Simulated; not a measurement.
Zr II, 39 electrons, occupied as [Kr] 4d1.5 5s1 5d0.5 (fractional occupations, a model configuration). All-electron calculation, scalar-relativistic Kohn-Sham, BLYP, spin-polarised, spherical densities, finite nucleus; open shells are filled with parallel spins first (spin-orbit coupling, left out, can overturn this in heavy ions); Fermi nuclear charge, rms radius 4.2694 fm. Program: a radial shooting solver on a logarithmic mesh with Libxc functionals.

Local quantities along the radius. ELF = 1/(1 + alpha^2) is the electron localisation function; alpha = (tau - tau_W)/tau_unif compares the Pauli kinetic energy density with that of the uniform gas (summed over spins); 4 pi r^2 rho is in e/bohr. tau is taken from the large components.

| r (bohr) | ELF | alpha | 4 pi r^2 rho |
|---|---|---|---|
| 0.002716 | 1.000 | 0.02221 | 4.124 |
| 0.003711 | 0.999 | 0.02423 | 6.916 |
| 0.005069 | 0.999 | 0.02779 | 11.27 |
| 0.006925 | 0.999 | 0.03395 | 17.64 |
| 0.009461 | 0.998 | 0.04505 | 26.17 |
| 0.01282 | 0.996 | 0.06576 | 35.85 |
| 0.01752 | 0.988 | 0.1111 | 45.04 |
| 0.02393 | 0.953 | 0.2220 | 50.08 |
| 0.03269 | 0.789 | 0.5175 | 48.64 |
| 0.04466 | 0.426 | 1.161 | 43.53 |
| 0.06102 | 0.315 | 1.476 | 43.49 |
| 0.08336 | 0.564 | 0.8797 | 53.38 |
| 0.113 | 0.769 | 0.5488 | 61.61 |
| 0.1543 | 0.664 | 0.7114 | 53.11 |
| 0.2109 | 0.294 | 1.551 | 38.43 |
| 0.2881 | 0.464 | 1.074 | 40.79 |
| 0.3935 | 0.765 | 0.5536 | 45.16 |
| 0.5376 | 0.680 | 0.6858 | 29.34 |
| 0.7345 | 0.227 | 1.846 | 12.65 |
| 0.9954 | 0.463 | 1.077 | 9.426 |
| 1.36 | 0.785 | 0.5234 | 7.709 |
| 1.858 | 0.507 | 0.9867 | 3.582 |
| 2.538 | 0.253 | 1.717 | 1.290 |
| 3.467 | 0.335 | 1.408 | 0.5512 |
| 4.737 | 0.074 | 3.548 | 0.2123 |
| 6.472 | 0.029 | 5.766 | 0.1044 |
| 8.771 | 0.025 | 6.277 | 0.05122 |
| 11.98 | 0.005 | 14.29 | 0.01039 |
| 16.37 | 0.000 | 78.19 | 0.0005930 |

On this mesh the ELF has minima near r = 0.061, 0.21, 0.86, 2.5 bohr, which separate the shells, and maxima near 0.11 (0.77), 0.46 (0.77), 1.4 (0.78), 3.5 (0.34).

Time and hardware: the run behind this took 0.24 s of wall time on one thread of Arm Neoverse V2. The host was shared, so the time is rough.
